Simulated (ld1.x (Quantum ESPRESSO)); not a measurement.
How hard is this vanadium TM potential?

ld1.x (Quantum ESPRESSO) 7.5 input, shortened:

```
&input
   title='V', zed=23., rel=1, dft='PBESOL', iswitch=3,
   config='[Ar] 3d4 4s1 4p0'
 /
 &inputp
   pseudotype=2, tm=.true., lloc=0,
   nlcc=.false.
 /
3
3P  2  1   6.00   0.00  1.15  1.15  0.0
3D  3  2   4.00   0.00  2.35  2.35  0.0
4S  1  0   1.00   0.00  2.25  2.25  0.0
 &test
   configts(1)='3p6 3d4 4s1 4p0'
 /
```

The pseudo-atom Hamiltonian at the reference potential is diagonalised in spherical Bessel functions j_l(qr) that vanish at 20 bohr, with q² up to the cutoff. All-electron valence levels (Ry): 3p -2.9718, 4p -0.0752, 3d -0.1794, 4s -0.2854.

Question: How do the lowest levels (Ry) of each channel move with the cutoff, and are there ghosts?

Answer:

| cutoff (Ry) | p #1 | p #2 | p #3 | d #1 | d #2 | s #1 | f #1 | Σ f·Δε (mRy) |
| --- | --- | --- | --- | --- | --- | --- | --- | --- |
| 8 | -0.7202 | -0.0166 | 0.0756 | 0.0481 | 0.1308 | -0.2825 | 0.1038 | 14423.0 |
| 15 | -2.1698 | -0.0465 | 0.0584 | 0.0473 | 0.1272 | -0.2849 | 0.1038 | 5719.4 |
| 21 | -2.6656 | -0.0498 | 0.0570 | 0.0356 | 0.0894 | -0.2851 | 0.1038 | 2698.0 |
| 35 | -2.9589 | -0.0517 | 0.0562 | -0.1610 | 0.0541 | -0.2853 | 0.1038 | 151.3 |
| 50 | -2.9684 | -0.0518 | 0.0562 | -0.1792 | 0.0538 | -0.2854 | 0.1038 | 21.6 |
| 70 | -2.9699 | -0.0518 | 0.0562 | -0.1793 | 0.0538 | -0.2854 | 0.1038 | 12.2 |
| 90 | -2.9715 | -0.0518 | 0.0562 | -0.1794 | 0.0538 | -0.2854 | 0.1038 | 2.2 |
| 120 | -2.9718 | -0.0519 | 0.0562 | -0.1794 | 0.0538 | -0.2854 | 0.1038 | 0.4 |
| 400 | -2.9719 | -0.0519 | 0.0562 | -0.1794 | 0.0538 | -0.2854 | 0.1038 | 0.0 |

Result: no extra level below or beside the all-electron valence levels (p, d, s, f tested); 10 mRy is reached at 80 Ry and 1 mRy at 100 Ry.

Time and hardware: the run behind this needed 5.5 s (wall time) on one thread (processor not recorded).
